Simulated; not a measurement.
Problem. Successive ionisation energies (eV) of one element, from differences of total energies of ions in their ground configurations, starting at charge 0: 12.009, 20.655, 30.009, 39.932, 50.332, 61.151. Calculated with a radial shooting solver on a logarithmic mesh with Libxc functionals: Dirac Kohn-Sham, PBE, spin-unpolarised, spherical densities, finite nucleus; open shells are shared between the two j in proportion to 2j + 1; Fermi nuclear charge, rms radius 5.6915 fm. Which element is it?

Solution. Radon (Z = 86). The first species listed is Rn in [Rn], the last Rn5+ in [Hg] 6p1.

Time and hardware: 7 timed runs behind this took 0.14 to 3.1 s of wall time each (median 0.16 s), on one thread (processor not recorded).
